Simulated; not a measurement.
A set of 12 reactions (group exchange), with CCSD(T)/CBS values in kJ/mol:

```
                                                                                         reaction      ΔE
                                            `BB(C)C[SiH3]` + `C=COC` → `C=C([SiH3])OC` + `BB(C)C`    17.9
                                             `[SiH3]O[SiH](S)Cl` + CH₄ → `C[SiH](S)O[SiH3]` + HCl   100.5
                             `[CH3][In]([CH3])[OH]` + `C=NCC` → `[CH3][In]([CH3])[CH3]` + `C=NCO`   108.6
                                        `C=C[SiH](F)Br` + `N[SiH3]` → `N[SiH2][SiH](F)Br` + `C=C`    17.7
                            `[F][GeH]1[CH2][O]1` + `C=C=CN=C` → `C=[N][GeH]1[CH2][O]1` + `C=C=CF`   100.3
                       `OC(F)([SiH3])[SeH]` + `[F][InH][F]` → `[F][In]([F])[SeH]` + `OC(F)[SiH3]`  -145.3
                                      `[OH][GeH]([F])[SH]` + SiH₄ → `[OH][GeH]([SiH3])[SH]` + H–F    51.4
                                                   `ClC[SiH2]Br` + SiH₄ → `[SiH3][SiH2]CCl` + HBr    96.4
                           `[SeH][SiH]1BC1` + `N=C(O)[SiH3]` → `N=C(O)[SiH2][SeH]` + `B1C[SiH2]1`    25.4
                                                      `C=CCCO` + `CCOC=O` → `C=CCCC(=O)OCC` + H₂O   -78.8
                                                     `CBB([SiH3])Cl` + CH₄ → `CBB(C)[SiH3]` + HCl    92.2
`[GeH3][SiH2][GeH2][SiH2][GeH3]` + `[SiH3][GeH3]` → `[SiH3][GeH2][SiH2][GeH2][SiH2][GeH3]` + GeH₄    -8.8
```

Isolated molecules relaxed with PBE0-D4/def2-TZVP; ΔE leaves out vibrations. CCSD(T)/CBS is the MP2 limit (def2-TZVPP, def2-QZVPP) plus CCSD(T) − MP2 in def2-TZVPP, frozen cores. This one scheme is used for every species. DFT in def2-TZVPP. B3LYP here is the variant with VWN-RPA as its local correlation; programs differ in this. def2 core potentials past Kr. For Br, Ge, In, Se outer-core shells are correlated without core-valence functions, which leaves a few kJ/mol of doubt a bond. Scalar relativity is left out up to krypton. One conformer a species, not always the lowest.

Problem. Give the mean, mean absolute and largest difference (level minus CCSD(T)/CBS, kJ/mol) for: PBE-D4, PBE0-D4, B2PLYP, PBE, r2SCAN, B3LYP, HF/def2-TZVPP, MP2/def2-TZVPP, SCS-MP2/def2-TZVPP, CCSD/def2-TZVPP, CCSD(T)/def2-TZVPP, SCS-MP2/def2-QZVPP, HF/CBS(def2), MP2/CBS(def2). (Best estimate.)

Solution. The calculation gave: 
| level | mean | mean absolute | largest |
| --- | --- | --- | --- |
| PBE-D4 | -2.2 | 6.5 | -17.1 |
| PBE0-D4 | -2.5 | 4.5 | -11.0 |
| B2PLYP | 3.1 | 4.5 | 15.1 |
| PBE | -0.7 | 6.6 | -16.8 |
| r2SCAN | 2.4 | 4.6 | 10.7 |
| B3LYP | 2.6 | 6.0 | 16.5 |
| HF/def2-TZVPP | 4.9 | 12.7 | 36.0 |
| MP2/def2-TZVPP | 2.8 | 3.9 | 9.1 |
| SCS-MP2/def2-TZVPP | 3.8 | 4.3 | 15.8 |
| CCSD/def2-TZVPP | 0.1 | 3.3 | 9.9 |
| CCSD(T)/def2-TZVPP | 0.1 | 3.0 | -8.1 |
| SCS-MP2/def2-QZVPP | 3.9 | 4.3 | 13.0 |
| HF/CBS(def2) | 5.5 | 12.9 | 38.5 |
| MP2/CBS(def2) | 2.7 | 4.5 | 11.4 |

The largest T1 diagnostic in the set is 0.017, for `[F][InH][F]` (customary mark 0.02).

CCSD(T)/CBS is a level of theory with its own doubt, and the functionals carry their triple-zeta basis error, so these figures describe this set and don't rank the functionals.

Wall times of runs on species here (2 to 21 atoms): PBE-D4/def2-TZVPP single point (45 runs), 0.2 to 4.7 s each on 2 to 6 threads, plus one NVIDIA H100 GPU for 3 of the runs; PBE0-D4/def2-TZVPP single point (45 runs), 0.15 to 6.5 s each on 2 to 6 threads, plus one NVIDIA H100 GPU for 3 of the runs; CCSD(T)/def2-QZVPP single point (10 runs), 0.75 to 49 s each on 2 to 4 threads, plus one NVIDIA H100 GPU for 2 of the runs; PBE0-D4/def2-TZVP relaxation (45 runs), 0.65 s to 6.5 min each on 2 to 6 threads, plus one NVIDIA H100 GPU for 4 of the runs; PBE0-D4/def2-TZVP vibrational analysis (28 runs), 0.8 s to 6 min each on 2 to 4 threads, plus one NVIDIA H100 GPU for one of the runs; CCSD(T)/def2-TZVPP single point (45 runs), 0.25 s to 17 min each on 2 to 6 threads, plus one NVIDIA H100 GPU for 5 of the runs. They ran on various AMD EPYC, Arm Neoverse and Intel Xeon processors (where recorded). Some hosts and some GPUs were shared, and the program was a development build.
